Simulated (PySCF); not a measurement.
Two-component Hartree-Fock for Pu⁵⁹⁺ (plutonium, charge +59)

Start: [Ar] 3d10 4s2 4p5; 4p1/2 filled at m_j = +1/2; 4p3/2 filled at m_j = -3/2, -1/2, +1/2, +3/2. Calculated with PySCF 2.14 in an even-tempered Gaussian basis (16 s from 10 bohr⁻², ratio 2.8; 14 p from 13 bohr⁻², ratio 2.8; 8 d from 24 bohr⁻², ratio 2.8; 4 f from 58 bohr⁻², ratio 3): generalised Hartree-Fock with the X2C-1e Hamiltonian and a Gaussian nucleus; one run each with spin-orbit coupling (SO) screened by Boettger's factors, then bare. This is a chosen level, not necessarily the ground level.

| spinor shell | electrons | ε, screened SO (eV) | ε, bare SO (eV) | weight of nominal j (bare SO) | rms radius, bare SO (bohr) |
| --- | --- | --- | --- | --- | --- |
| 1s1/2 | 2 | -125981.8 | -125977.1 | 1.000 | 0.0148 |
| 2s1/2 | 2 | -26723.9 | -26722.4 | 1.000 | 0.0598 |
| 2p1/2 | 2 | -25895.0 | -25988.3 | 1.000 | 0.0498 |
| 2p3/2 | 4 | -21626.2 | -21603.6 | 1.000 | 0.0598 |
| 3s1/2 | 2 | -9299.7 | -9299.3 | 1.000 | 0.151 |
| 3p1/2 | 2 | -8933.1 | -8955.1 | 1.000 | 0.143 |
| 3p3/2 | 4 | -7895.3 | -7889.7 | 1.000 | 0.161 |
| 3d3/2 | 4 | -7345.2 | -7361.0 | 1.000 | 0.139 |
| 3d5/2 | 6 | -7135.7 | -7126.1 | 1.000 | 0.144 |
| 4s1/2 | 2 | -4403.0 | -4402.9 | 1.000 | 0.316 |
| 4p1/2 | 1 | -4255.0 | -4262.3 | 1.000 | 0.306 |
| 4p3/2 | 4 | -3905.3 | -3903.4 | 1.000 | 0.331 |

```
   quantity   screened SO       bare SO
E (hartree)  -26788.31085  -26793.31821
        M_J           1/2           1/2
       ⟨J²⟩         0.751         0.751
       ⟨L²⟩         2.192         2.204
       ⟨S²⟩         0.941         0.953
```

Each row is a mean over spinors that exchange with the open shell spreads.

Breit and QED terms are absent; they matter most for the inner s and p1/2 levels.

Densities and radii are taken from the X2C orbitals without a picture-change correction, which distorts them close to the nucleus.
